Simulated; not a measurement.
Reactions of C₂H₈SiTe (`CC[Te][SiH3]`).

Calculated with an electronic-structure code (gas phase, PBE0-D4/def2-TZVP geometries, no zero-point term in ΔE). CBS: MP2 limit from def2 TZ/QZ plus the TZ coupled-cluster correction, frozen cores. This one scheme is used for every species. No spin–orbit coupling; open shells (•) take unrestricted orbitals. def2 core potentials past Kr. For Ga, Te outer-core shells are correlated without core-valence functions, which leaves a few kJ/mol of doubt a bond. Scalar relativity is left out up to krypton. Each species was taken in one conformer, which may not be the lowest.

Problem. Order these by ΔE at CCSD(T)/CBS, lowest first. (Best estimate.)
A. `CC[Te][SiH3]` + `C=O` → `O=C[Te][SiH3]` + `CC`
B. `CC[Te][SiH3]` + `C#CCO` → `C#CCOCC` + `[SiH3][TeH]`
C. `CC[Te][SiH3]` + `OCS[SiH3]` → `[SiH3]OCS[SiH3]` + `CC[TeH]`
D. `CC[Te][SiH3]` → `[SiH3]`• + `CC[Te]`•
E. `CC[Te][SiH3]` + `[CH3][AlH2]` → `[CH3][AlH][Te][SiH3]` + `CC`
F. `CC[Te][SiH3]` + `C=C[Si](N)(O)F` → `C=C[Si](N)(F)O[SiH3]` + `CC[TeH]`
G. `CC[Te][SiH3]` + `[OH][Ga]([F])[Cl]` → `CC[O][Ga]([F])[Cl]` + `[SiH3][TeH]`

Solution. E (-41.0 kcal/mol), F (-10.2 kcal/mol), A (-7.8 kcal/mol), C (-5.2 kcal/mol), B (+8.3 kcal/mol), G (+12.5 kcal/mol), D (+72.3 kcal/mol).

Largest T1 diagnostic: 0.016, for `O=C[Te][SiH3]`.

Wall times of runs on species here: PBE0-D4/def2-TZVP vibrational analysis (15 runs), 4 s to 5.2 min each. They ran on 2 to 4 threads of AMD EPYC 7R13 or Arm Neoverse V1 (where recorded), plus one NVIDIA H100 GPU for one of the runs. Some shared hosts and GPUs; development build.
